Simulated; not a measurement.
Reaction (silylene formation by 1,1-elimination): `C#C[SiH2]C[SiH3]` → `C#CC[SiH3]` + `[SiH2]`

Calculated with an electronic-structure code (gas phase, PBE0-D4/def2-TZVP geometries, no zero-point term in ΔE). CCSD(T)/CBS adds triple-zeta CCSD(T) − MP2 to the extrapolated MP2 energy (def2 sets, frozen cores). This one scheme is used for every species. One conformer a species, not always the lowest.

| level | ΔE (eV) |
| --- | --- |
| MP2/def2-QZVPP | 3.34 |
| SCS-MP2/def2-QZVPP | 3.20 |

(1) What does CCSD(T)/CBS give? (An estimate is asked.)

Largest T1 diagnostic among the species: 0.014.

## Answers

(1) Computed: +3.14 eV. The listed levels differ from it by 0.20, 0.06 eV.

In def2-TZVPP, CCSD(T) changes the Hartree–Fock value by +0.18 eV (the triples alone add +0.06 eV) and MP2 changes it by +0.40 eV. The D4 term adds +0.14 eV with B3LYP and +0.08 eV with PBE0; it sums over pairs of atoms, weighted by their polarisabilities, and B3LYP, whose exchange is more repulsive, gets the larger term. From PBE to PBE0 (25 % exact exchange), in def2-TZVPP and without D4, ΔE moves by +0.11 eV.

B3LYP here is the variant with VWN-RPA as its local correlation; programs differ in this.

CCSD(T)/CBS has its own doubt, a few kJ/mol and more with outer-core shells, so smaller differences from it don't rank the levels.

Wall times of runs on species here (3 to 10 atoms): CCSD(T)/def2-QZVPP single point, 2.1 s; PBE0-D4/def2-TZVP vibrational analysis (2 runs), 0.9 s to 1.9 min each. They ran on 2 threads of AMD EPYC 9R14 (where recorded). Some hosts were shared with other jobs. The program was a development build.
